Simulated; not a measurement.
Reaction (hydrogenolysis of the Si–N bond): `N[SiH2]NCO` + H₂ → `OCN[SiH3]` + NH₃

Computed with an electronic-structure code on PBE0-D4/def2-TZVP structures; ΔE is electronic, products minus reactants. CCSD(T)/CBS adds triple-zeta CCSD(T) − MP2 to the extrapolated MP2 energy (def2 sets, frozen cores). This one scheme is used for every species. Functionals use def2-TZVPP. Each species was taken in one conformer, which may not be the lowest.

(1) Is it downhill or uphill in electronic energy at CCSD(T)/CBS, and by how much? (Best estimate.)

(2) What do these levels give: PBE0-D4, PBE0, HF/def2-TZVPP, MP2/def2-TZVPP, CCSD(T)/def2-TZVPP, HF/CBS(def2)? (An estimate is asked.)

Largest T1 diagnostic among the species: 0.011.

Answers

(1) Computed: Uphill: ΔE = +44.6 kJ/mol.

(2) The calculation gave: PBE0-D4 40.2, PBE0 36.2, HF/def2-TZVPP 29.6, MP2/def2-TZVPP 48.4, CCSD(T)/def2-TZVPP 41.5, HF/CBS(def2) 30.4 kJ/mol.

In def2-TZVPP, CCSD(T) changes the Hartree–Fock value by +11.9 kJ/mol (the triples alone add +2.9 kJ/mol) and MP2 changes it by +18.8 kJ/mol. The D4 term adds +7.3 kJ/mol with B3LYP and +4.0 kJ/mol with PBE0; it sums over pairs of atoms, weighted by their polarisabilities, and B3LYP, whose exchange is more repulsive, gets the larger term.

B3LYP here is the variant with VWN-RPA as its local correlation; programs differ in this.

Wall-clock times of runs on species here (2 to 13 atoms): PBE0-D4/def2-TZVPP single point (4 runs), 0.05 to 3.9 s each; CCSD(T)/def2-TZVPP single point (4 runs), 0.1 s to 6.4 min each. They ran on 2 to 4 threads of AMD EPYC 7R13 or Arm Neoverse V1 (where recorded). Some hosts were shared with other jobs. The program was a development build.
